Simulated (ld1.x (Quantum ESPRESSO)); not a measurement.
**How hard is this nobelium RRKJ potential?**

- Element: No (Z = 102)
- Generator: ld1.x (Quantum ESPRESSO) 7.5
- Type: norm-conserving RRKJ (Kleinman–Bylander form)
- Functional: PBE
- Relativity: scalar-relativistic
- Frozen core: [Xe] 4f14 5d10 5f13
- Valence charge: 11
- Reference configuration: 6s2 6p6 6d1.5 7s1.5 7p0
- Partial waves: 6s (bound): rc 1.30 bohr; 6d (bound): rc 3.55 bohr; 6p (bound): rc 1.55 bohr
- Local potential: the p channel
- Core correction: Bessel-smoothed model core inside 0.65 bohr
- rho0: 0.02

Occupied shells without a wave of their own: 7s. They enter only through the test configuration that unscreens the potential, and ld1.x also counts them in the model core charge.

The pseudo-atom Hamiltonian at the reference potential is diagonalised in spherical Bessel functions j_l(qr) that vanish at 20 bohr, with q² up to the cutoff. All-electron valence levels (Ry): 6s -5.0331, 7s -0.3709, 6d -0.0985, 6p -2.1351, 7p -0.0838.

Task: How do the lowest levels (Ry) of each channel move with the cutoff, and are there ghosts?

Result:

```
cutoff (Ry)     s #1     s #2     s #3     d #1     p #1     p #2    f #1    f #2  Σ f·Δε (mRy)
          8  -3.7564  -0.2698  -0.0027  -0.0890  -1.9486  -0.0739  0.0891  0.2053        3845.5
         12  -4.0297  -0.2847  -0.0046  -0.0984  -1.9983  -0.0782  0.0891  0.2052        2964.2
         18  -4.5061  -0.3234  -0.0096  -0.0985  -2.0248  -0.0790  0.0891  0.2052        1794.4
         30  -4.8563  -0.3596  -0.0139  -0.0985  -2.1178  -0.0833  0.0891  0.2052         481.7
         40  -4.8814  -0.3632  -0.0144  -0.0985  -2.1298  -0.0840  0.0891  0.2052         353.5
         50  -4.9007  -0.3646  -0.0145  -0.0985  -2.1304  -0.0841  0.0891  0.2052         309.7
         60  -4.9389  -0.3678  -0.0149  -0.0985  -2.1322  -0.0841  0.0891  0.2052         217.1
         80  -5.0042  -0.3732  -0.0155  -0.0985  -2.1349  -0.0843  0.0891  0.2052          62.5
        110  -5.0322  -0.3751  -0.0157  -0.0985  -2.1351  -0.0843  0.0891  0.2052           2.7
        140  -5.0328  -0.3752  -0.0157  -0.0985  -2.1351  -0.0843  0.0891  0.2052           0.9
        180  -5.0331  -0.3752  -0.0157  -0.0985  -2.1352  -0.0843  0.0891  0.2052           0.2
        400  -5.0332  -0.3752  -0.0157  -0.0985  -2.1352  -0.0843  0.0891  0.2052           0.0
```

Result: no extra level below or beside the all-electron valence levels (s, d, p, f tested); 10 mRy is reached at 100 Ry and 1 mRy at 140 Ry.

ld1.x takes every shell without a wave as core, so the model core holds the 7s electrons as well and exchange and correlation see them twice. This cancels in the reference configuration, but the file is broken for other ones, and its errors say nothing about a proper core correction. 1 of 7 tests not solved or not reliable.

Time and hardware: the run behind this took 2.1 s of wall time on one thread (processor not recorded).
